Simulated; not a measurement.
CH$_{9}$F$_{2}$NSi$_{2}$, singlet: at the end structure of a reaction step.

Input (in.yaml):

```yaml
crystal:
  periodic: [false, false, false]
  atoms:
    - {symbol: Si, position_ang: [-1.237455, 0.806382, 0.280983]}
    - {symbol: Si, position_ang: [1.448195, -2.327702, -0.398713]}
    - {symbol: F, position_ang: [-1.375365, -0.769489, 0.086094]}
    - {symbol: F, position_ang: [-2.733990, 1.340282, 0.132894]}
    - {symbol: C, position_ang: [-0.222822, 1.573521, -1.046850]}
    - {symbol: H, position_ang: [1.659213, -1.158942, 0.492836]}
    - {symbol: N, position_ang: [-0.583661, 1.044979, 1.820561]}
    - {symbol: H, position_ang: [0.499657, -3.279368, 0.228003]}
    - {symbol: H, position_ang: [0.919748, -1.865485, -1.706737]}
    - {symbol: H, position_ang: [2.752416, -3.006920, -0.618994]}
    - {symbol: H, position_ang: [0.783087, 1.150480, -1.060916]}
    - {symbol: H, position_ang: [-0.140642, 2.653341, -0.898233]}
    - {symbol: H, position_ang: [-0.684204, 1.406786, -2.022597]}
    - {symbol: H, position_ang: [-0.883168, 0.499766, 2.612040]}
    - {symbol: H, position_ang: [-0.201007, 1.932270, 2.099532]}
basis:
  gaussian: {orbitals: def2-TZVPP}
hamiltonian: {xc: pbe0, dispersion: d4}
output: {orbitals: {seedname: orbitals}}
```

Run by:

```bash
dft run in.yaml --threads 5 --pin off --events-out ev --progress --plain --max-ram 66560MiB --backend cuda --devices 0, --max-vram 37GiB
```

The run's output:

```
Functional definition: PBE0
  name "PBE0"
  cite "Adamo & Barone, J. Chem. Phys. 110, 6158 (1999) doi:10.1063/1.478522"
  cite "Perdew, Burke & Ernzerhof, Phys. Rev. Lett. 77, 3865 (1996) doi:10.1103/PhysRevLett.77.3865"
  parent pbe
  parameter a = 0.25
  parameter kappa = 0.804
  parameter beta = 0.06672455060314922
  exchange = (1 - a)*pbe_x(kappa = kappa, mu = beta*pi^2/3) + a*exact_x
  correlation = pbe_c(beta = beta)
1760 factors; their error is unknown
mean field evaluation 1: about -23845.2836 eV, gradient 8.0e1 eV
mean field evaluation 2: about -23840.0252 eV, gradient 9.3e1 eV
mean field evaluation 4: about -23856.5849 eV, gradient 3.9e0 eV
mean field evaluation 8: about -23856.6163 eV, gradient 1.9e-1 eV
mean field evaluation 16: about -23856.6690 eV, gradient 2.9e-4 eV
mean field -23856.66900962 eV, -876.7164154726 hartree, gradient 3.3e-5 eV, S^2 0.000000; 0 other end points of the search recorded, 0 dependent functions left out
reference -23856.66904977 eV, -876.7164169481 hartree; 34, 34 occupied and 300, 300 virtual orbitals, 1760 factors
Total energy: -23856.93453960 eV, -876.7261735193 hartree
```

The run took 14 s on 5 CPU threads of an AMD EPYC 7R13 and a share of one NVIDIA H100 (shared host), with 0.84 GiB of host memory at its peak.
